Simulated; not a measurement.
The input (input.yaml):

```yaml
crystal:
  periodic: [false, false, false]
  atoms:
    - { symbol: "N", position_ang: [-1.3629, 0.1325, -1.8544] }
    - { symbol: C, position_ang: [-0.831, -0.0028, -0.8786] }
    - { symbol: Si, position_ang: [0.0416, -0.2981, 0.7168] }
    - { symbol: Cl, position_ang: [-0.31727, -2.29441, 1.43128] }
    - { symbol: H, position_ang: [-0.42874, 0.57082, 1.81938] }
magnetization:
  spin_polarized: true
  initial_magnetization: 1
basis:
  gaussian: { orbitals: def2-SVP }
hamiltonian:
  xc: pbe
  dispersion: d4
relax:
  f_tol: 0.015
  max_steps: 40
```

Launched with:

```bash
$ dft run input.yaml --threads 1 --pin off --max-ram 2048MiB --backend cpu --events-out ev --progress --plain --runs-dir out
```

Hardware: 1 thread of Arm Neoverse V1, with other jobs on the host.

Q: Roughly how long does this run take, and how much memory?

A: 22 s, with a peak of 0.16 GiB, for 7 ionic steps.
